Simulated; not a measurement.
Coupled-cluster diagnostics for Cu(en)(ox) (C₄H₈CuN₂O₄).

Geometry of the doublet (r2SCAN-D4/def2-SVP):

```xyz
19

Cu   -0.097   -0.645   -0.005
N    -0.649    1.001   -1.128
C    -0.363    2.211   -0.346
C     0.951    2.012    0.410
N     0.880    0.753    1.162
H    -0.133    0.977   -2.010
H    -1.636    0.896   -1.372
H    -0.316    3.127   -0.960
H    -1.186    2.347    0.377
H     1.780    1.927   -0.312
H     1.162    2.890    1.045
H     0.373    0.855    2.044
H     1.795    0.368    1.402
O     0.502   -2.109    1.026
C     0.031   -3.249    0.572
O     0.279   -4.332    1.055
C    -0.900   -3.102   -0.676
O    -1.418   -4.064   -1.199
O    -1.056   -1.862   -1.084
```

Correlated methods freeze 19 core orbitals.

Question: Estimate the CCSD(T) correlation energy, the shares of MP2 and (T), T1 and the reference's ⟨S²⟩ for: charge 0, doublet, own geometry in def2-SVP; and the rough time on 2 threads of AMD EPYC 7R13 on a shared host and a share (18 GiB) of an NVIDIA H100 80GB HBM3.

Answer: 
| state | basis | correlation (eV) | MP2 share (%) | (T) share (%) | T1 | ⟨S²⟩ (pure) | wall time |
| --- | --- | --- | --- | --- | --- | --- | --- |
| charge 0, doublet, own geometry | def2-SVP | -53.290 | 94.0 | 3.3 | 0.026 | 0.75 (0.75) | 29 s |
Customary marks for T1 are 0.02 (closed shells), 0.045 (open shells) and about 0.05 (3d metals). T1 exceeds 0.02 in 1 of 1 rows and 0.045 in 0; the higher it lies, the less the single-reference result can be trusted.
